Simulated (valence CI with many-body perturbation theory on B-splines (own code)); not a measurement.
**Which ion has this spectrum?**

A relativistic CI+MBPT calculation for an atom or ion with 23 electrons gives these levels (× 10³ cm⁻¹):

```csv
J,Parity,E,g
5/2,even,0.00,1.19
5/2,even,3681.3,1.28
11/2,even,3793.0,1.07
7/2,even,3808.8,1.14
3/2,even,3858.9,1.07
9/2,even,3897.9,1.10
5/2,even,3970.2,1.10
7/2,even,4021.0,1.04
1/2,even,4069.6,1.64
3/2,even,4319.3,0.80
```

The energies are calculated, and their last digits are not significant.

(1) Which is it?
A. Cn89+
B. Nh90+
C. Rg88+
D. Ds87+

## Answers

(1) C. Rg88+, ground level (3d3/2^4 3d5/2) J=5/2.

Time and hardware: the calculation behind this took 33 s (wall time) on one thread of Intel Xeon at 2.3 GHz. The host was shared with other jobs, which can slow a run.
